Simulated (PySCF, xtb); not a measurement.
B(H)3(OMe2) (C2H9BO), SMILES B.COC (of its parts, which are bonded in the computed structure), neutral, multiplicity 1.

GFN2-xTB (xtb) at its own geometry gives an orbital gap of 8.98 eV and a dipole moment of 5.20 D.

Geometry: r2SCAN-D4/def2-SVP. The structure was generated by enumeration; whether it is a known compound was not checked.

Q: What does PBE/def2-TZVP (PySCF) give? (Estimate from the structure and the level; the computed values follow.)

A: gap 6.20 eV (levels -6.44 and -0.25 eV), dipole 4.66 D.
